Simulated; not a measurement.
Saddle point of C₂H₉FSi, singlet (C₂H₇FSi (C[SiH](C)F) + H₂ → C₂H₈Si (C[SiH2]C) + HF; bonds formed: Si1–H7, F2–H6; bonds broken: Si1–F2, H6–H7), PBE0-D4/def2-TZVP structure:

```
13
angstrom
Si 0.0953 0.2140 0.3623
F 1.6024 -0.4632 -0.7661
C -0.5231 -1.5217 0.5952
C -0.5017 1.2600 -1.0516
H -0.3808 0.9432 1.5883
H 1.8952 0.1348 0.2548
H 1.6245 0.5996 1.0398
H -1.5619 -1.4972 0.9356
H -0.4476 -2.1023 -0.3249
H 0.0635 -2.0298 1.3658
H -0.4300 0.7289 -2.0003
H 0.1001 2.1699 -1.1268
H -1.5359 1.5639 -0.8722
```

Energies are electronic, without zero-point energy. Barriers and step energies count from the start structure reached by relaxing down the imaginary mode; all methods use the PBE0-D4 structures, on which another method's saddle can fall below an end. Basis: def2-TZVPP, with def2-QZVPP for the basis limit; cores frozen in the correlated methods. B3LYP uses VWN-RPA correlation. Extrapolation: Hartree–Fock as exp(−7.88 √X), correlation as X^−2.97.

```json
{"method": "SPW92", "barrier (kJ/mol)": "180.0", "step energy (kJ/mol)": "94.1"}
{"method": "PBE-D4", "barrier (kJ/mol)": "?", "step energy (kJ/mol)": "102.0"}
{"method": "BLYP-D4", "barrier (kJ/mol)": "237.0", "step energy (kJ/mol)": "114.5"}
{"method": "r2SCAN-D4", "barrier (kJ/mol)": "234.7", "step energy (kJ/mol)": "117.1"}
{"method": "B97M-V", "barrier (kJ/mol)": "246.8", "step energy (kJ/mol)": "117.1"}
{"method": "PBE0-D4", "barrier (kJ/mol)": "233.2", "step energy (kJ/mol)": "104.0"}
{"method": "B3LYP-D4", "barrier (kJ/mol)": "249.5", "step energy (kJ/mol)": "115.0"}
{"method": "r2SCAN0-D4", "barrier (kJ/mol)": "?", "step energy (kJ/mol)": "115.1"}
{"method": "BHLYP-D4", "barrier (kJ/mol)": "?", "step energy (kJ/mol)": "118.7"}
{"method": "CAM-B3LYP-D4", "barrier (kJ/mol)": "251.2", "step energy (kJ/mol)": "117.0"}
{"method": "wB97X-V", "barrier (kJ/mol)": "249.2", "step energy (kJ/mol)": "114.1"}
{"method": "wB97M-V", "barrier (kJ/mol)": "246.4", "step energy (kJ/mol)": "115.3"}
{"method": "B2PLYP", "barrier (kJ/mol)": "256.7", "step energy (kJ/mol)": "117.5"}
{"method": "PBE-QIDH", "barrier (kJ/mol)": "250.3", "step energy (kJ/mol)": "110.6"}
{"method": "RPA on PBE", "barrier (kJ/mol)": "257.6", "step energy (kJ/mol)": "113.8"}
{"method": "HF", "barrier (kJ/mol)": "324.5", "step energy (kJ/mol)": "126.5"}
{"method": "MP2", "barrier (kJ/mol)": "257.0", "step energy (kJ/mol)": "116.6"}
{"method": "CCSD", "barrier (kJ/mol)": "269.3", "step energy (kJ/mol)": "113.6"}
{"method": "CCSD(T)", "barrier (kJ/mol)": "259.2", "step energy (kJ/mol)": "112.8"}
```

**Question.** Fill in the withheld barriers. (To be estimated.)

**Answer.** Computed: PBE-D4 213.9; BHLYP-D4 271.1; r2SCAN0-D4 246.7 kJ/mol. Each is the energy of the saddle less that of the start structure, by the same method.

For comparison, the barrier by CCSD(T) at an estimated basis limit (MP2 extrapolated from triple and quadruple zeta, plus CCSD(T) − MP2 in triple zeta) is 257.3 kJ/mol.

The T1 diagnostic stays at or below 0.012.

For scale, one of the runs: CCSD(T)/def2-TZVPP, 261 basis functions, launched by `dft run in.yaml --threads 4 --pin off --events-out ev --progress --plain --max-ram 9574MiB`. The run took 4.1 min on 4 CPU threads of an AMD EPYC (shared host), with 6.3 GiB of host memory at its peak.
